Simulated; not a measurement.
Results at the PBE0-D4/def2-TZVP geometry: size of the dipole moment (B3LYP/def2-TZVPP) 1.75 D; size of the dipole moment (PBE/def2-TZVPP) 1.70 D; HOMO energy (PBE/def2-TZVPP) -6.10 eV.

Each molecule was computed in one conformer, which needn't be the lowest.

Question: Which molecule gave them?
A. `NC(F)([SiH3])[SiH3]`
B. `FCN[SiH2][SiH3]`
C. `F[SiH2]NC[SiH3]`
D. `Br[SiH]1[NH][AlH]1`

Answer: B. The others give `Br[SiH]1[NH][AlH]1`: 2.75, 2.62, -5.67; `F[SiH2]NC[SiH3]`: 2.17, 2.18, -6.11; `NC(F)([SiH3])[SiH3]`: 1.28, 1.30, -6.65.

B3LYP here is the variant with VWN-RPA as its local correlation; programs differ in this.

Wall time of a run on species here: PBE0-D4/def2-TZVP vibrational analysis, 1.7 min. It ran on 2 threads of Intel Xeon 6975P-C. Shared host; development build.
